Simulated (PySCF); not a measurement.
No²⁺: excitation energy

No²⁺ [Rn] 5f14 (1S) → No²⁺ [Rn] 5f13 6d1 (high-spin determinant), as a difference of total energies. Calculation: PySCF 2.14, in cc-pVDZ-X2C; the spin-free X2C one-electron Hamiltonian (Gaussian nucleus). Correlated levels: valence: [Xe] 4f14 5d10 frozen. The calculations carry no spin-orbit coupling.

| method | excitation energy (eV) |
| --- | --- |
| UHF | 6.178 |
| MP2 (valence) | 9.190 |
| SCS-MP2 (valence) | 8.850 |
| CCSD (valence) | 8.148 |
| CCSD(T) (valence) | 8.230 |

How much does correlation contribute at CCSD(T) (valence)?

8.230 − (6.178) = 2.052 eV, measured against UHF.

A first-order spin-orbit estimate (lowest level to lowest level, LS coupling) adds -0.663 eV.

One determinant can mix LS terms or lose the atom's symmetry, so its energy needn't be that of a pure term.
